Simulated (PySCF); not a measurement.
Molecule: SMILES CC[AsH2], C₂H₇As.

Bonds (- single, = double, # triple, : aromatic): C1-C2, C2-As3. C1 carries H4, H5, H6; C2 carries H7, H8; As3 carries H9, H10.

Frames of a GFN2-xTB Langevin trajectory at 300 K; GIAO PBE0/pcSseg-1 shieldings in PySCF 2.14, gas phase, non-relativistic; equivalent atoms averaged within each frame.

Referencing at the same level of theory: 13C (σ = 186.93 ppm), 1H (σ = 31.72 ppm) against TMS; AsH3 for 75As (σ = 1988.70 ppm). The references are static minima.

How do the shifts (ppm) fluctuate along the trajectory?

Results:


| time (fs) | C1 | C2 | As3 | H9/H10 | H4/H5/H6 | H7/H8 |
| --- | --- | --- | --- | --- | --- | --- |
| optimised geometry | 25.2 | 16.9 | 359 | 2.87 | 1.49 | 1.40 |
| 250 | 30.5 | 16.0 | 450 | 4.11 | 2.10 | 1.31 |
| 425 | 30.4 | 17.7 | 433 | 3.39 | 2.25 | 1.79 |
| 625 | 23.7 | 16.5 | 374 | 3.14 | 1.99 | 1.31 |
| 800 | 26.9 | 17.0 | 399 | 2.90 | 2.13 | 1.84 |
| 1000 | 27.4 | 14.1 | 339 | 2.61 | 2.04 | 1.35 |
| mean of frames | 27.8 | 16.3 | 399 | 3.23 | 2.10 | 1.52 |
| standard deviation | 2.8 | 1.3 | 45 | 0.57 | 0.10 | 0.27 |

5 frames give an uncertainty of the mean of about the standard deviation over 2.2 at best, since frames this close in time may not be independent; classical motion lacks zero-point vibration, and the reference would need the same averaging.

Run times: 6 timed runs behind this (PBE0/pcSseg-1 NMR shielding; inputs of 10 atoms) took 9.8 to 16 s of wall time each (median 14 s), on one thread of Intel Xeon at 2.5 GHz (where recorded). Some hosts were shared with other jobs, which can slow a run.
